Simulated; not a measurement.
All-electron atom: Rn37+ in [Kr] 4d10 4f3 (the NIST ground configuration).

Calculated with a radial shooting solver on a logarithmic mesh with Libxc functionals: scalar-relativistic Kohn-Sham, exchange-only LDA, spin-polarised, spherical densities, point nucleus; open shells are filled with parallel spins first (spin-orbit coupling, left out, can overturn this in heavy ions).

Energy parts (eV):
total: -619477.60
kinetic: 713946.11
electron-nucleus: -1481754.34
Hartree: 157609.80
exchange: -9279.17

Orbitals (lengths in bohr, moments of r in powers of bohr; r(90%) holds 90 % of the orbital's charge):
orbital,occ.,eigenvalue (eV),r(90%)
1s down,1,-100041.4,0.0277
1s up,1,-100041.3,0.0277
2s up,1,-19417.31,0.0985
2s down,1,-19417.03,0.0985
2p up,3,-16686.92,0.0948
2p down,3,-16686.68,0.0948
3s up,1,-5858.497,0.238
3s down,1,-5853.690,0.238
3p up,3,-5085.132,0.247
3p down,3,-5080.192,0.247
3d up,5,-4350.521,0.231
3d down,5,-4346.645,0.231
4s up,1,-2381.113,0.482
4s down,1,-2374.465,0.483
4p up,3,-2110.182,0.511
4p down,3,-2103.922,0.512
4d up,5,-1824.927,0.527
4d down,5,-1818.714,0.527
4f up,3,-1537.645,0.508
4f down,0,-1530.476,0.510
5s up,0,-1263.759,0.849
5s down,0,-1260.529,0.851
5p up,0,-1150.491,0.901
5p down,0,-1147.541,0.902

The highest occupied level is 4f up at -1537.6 eV. For comparison, the ionisation energy in NIST's Atomic Spectra Database is 1590 eV (theoretical). In exact Kohn-Sham theory the highest level is minus the ionisation energy, but local and semilocal functionals leave it too shallow, through self-interaction and a potential that decays too fast; potentials with the right tail come closer. Spin moment in Bohr magnetons: 3. The density falls to 0.001 e/bohr^3 at r = 1.04 bohr.

The calculation behind this needed 0.24 s of wall time on one thread (processor not recorded).
